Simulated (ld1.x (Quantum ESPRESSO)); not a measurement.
# Md (Z = 101): excitation energies, all-electron against TM

```json
{
 "Element": "Md",
 "Generator": "ld1.x (Quantum ESPRESSO) 7.5",
 "Type": "norm-conserving Troullier–Martins (Kleinman–Bylander form)",
 "Functional": "Wu–Cohen",
 "Relativity": "scalar-relativistic",
 "Frozen core": "[Xe] 4f14 5d10",
 "Valence charge": "23",
 "Reference configuration": "5f13 6s2 6p6 6d0 7s2 7p0",
 "Partial waves": "6s (bound): rc 1.20 bohr; 6p (bound): rc 2.70 bohr; 6d (bound, empty): rc 4.20 bohr; 5f (bound): rc 1.35 bohr",
 "Local potential": "all-electron potential smoothed inside 3.80 bohr (lloc = -1)",
 "Core correction": "a·sin(br)/r model core, default radius (core density twice the valence density)"
}
```

Occupied shells without a wave of their own: 7s. They enter only through the test configuration that unscreens the potential, and ld1.x also counts them in the model core charge.

Energies are relative to the spin-unpolarised reference configuration 5f13 6s2 6p6 6d0 7s2 7p0; without spin polarisation the order of configurations can differ from experiment. Not all tests gave a result: 1 of 7 tests not solved or not reliable. Left out of the table: 5f13 6s2 6p6 6d1 7s1 7p0 (solver errors, printed error -4926 eV).

ld1.x takes every shell without a wave as core, so the model core holds the 7s electrons as well and exchange and correlation see them twice. This cancels in the reference configuration, but the file is broken for other ones, and its errors say nothing about a proper core correction.

| valence configuration | charge | ΔE all-electron (eV) | error AE − PS (meV) |
| --- | --- | --- | --- |
| 5f13 6s2 6p6 6d0 7s1 7p0 | +1 | 6.802 | +1565 |
| 5f13 6s2 6p6 6d0 7s0 7p0 | +2 | 19.442 | +3668 |
| 5f12 6s2 6p6 6d0 7s0 7p0 | +3 | 47.423 | +5370 |
| 5f12 6s2 6p6 6d0 7s2 7p0 | +1 | 11.759 | -190 |
| 5f12 6s2 6p6 6d1 7s2 7p0 | 0 | 7.012 | -382 |
| 5f13 6s2 6p5 6d0 7s2 7p0 | +1 | 30.503 | -76 |

Levels in the configuration 5f13 6s2 6p6 6d0 7s0 7p0:

```csv
level,all-electron (eV),pseudo (eV)
5f,-20.342,-18.496
6s,-77.125,-75.224
6p,-40.280,-38.441
```

These tests converged, but a pseudo level misses the all-electron one widely, so the file describes the atom poorly there or has found another state: 5f13 6s2 6p6 6d0 7s0 7p0: empty 7s by 2.5 eV; 5f12 6s2 6p6 6d0 7s0 7p0: empty 7s by 3.5 eV (a node warning on the way); 5f12 6s2 6p6 6d0 7s2 7p0: 7s by 2.2 eV; 5f12 6s2 6p6 6d1 7s2 7p0: 7s by 1.7 eV; 5f13 6s2 6p5 6d0 7s2 7p0: 7s by 2.2 eV.

The potential misses its own reference levels by up to 1.3 eV, so it is not fit for use.

Timing: the run behind this took 3.9 s on one thread (processor not recorded).
